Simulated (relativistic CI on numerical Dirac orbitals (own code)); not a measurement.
Radial Dirac CI calculation of Mt2+: levels, rates and radial parameters.

Command:

```sh
python run_levels.py task.json out
```

Input:

```
atom Mt  Z=109  charge=2  electrons=107
nucleus A=277  rms_radius_fm=6.0196
hamiltonian dirac-coulomb  breit=on  qed=on  c_scale=1
orbitals kli  potential=per-configuration
slater_scale 0.85
correlation p86
mixing on
configurations
  [Rn] 5f14 6d5 7s2
  [Rn] 5f14 6d6 7s
  [Rn] 5f14 6d7
  [Rn] 5f14 6d5 7s 7p
  [Rn] 5f14 6d6 7p
  [Rn] 5f14 6d5 7p2
  [Rn] 5f14 6d3 7s2 7p2
  [Rn] 5f14 6d4 7s2 7p
  [Rn] 5f14 6d5 7s 7d
  [Rn] 5f14 6d6 7d
  [Rn] 5f14 6d4 6f 7s2
  [Rn] 5f14 6d5 7s 7f
  [Rn] 5f14 6d6 6f
  [Rn] 5f14 6d6 8s
  [Rn] 5f14 6d4 7s 7p2
  [Rn] 5f14 6d5 7s 8s
  [Rn] 5f14 6d6 7f
  [Rn] 5f14 6d4 7s2 8s
  [Rn] 5f14 6d4 7s2 8p
  [Rn] 5f14 6d4 7s2 9p
  [Rn] 5f14 6d5 8s2
  [Rn] 5f14 6d3 7s2 8s2
end
```

Hardware: one thread of Intel Xeon Platinum 8175M, on a shared host. Rates were computed among at most 60 levels.

How large is the problem, and how long does it take?

5990 determinants at the lowest M give 5990 levels; 216 SCF iterations in all; about 12 s of CPU and 0.27 GiB at the peak.
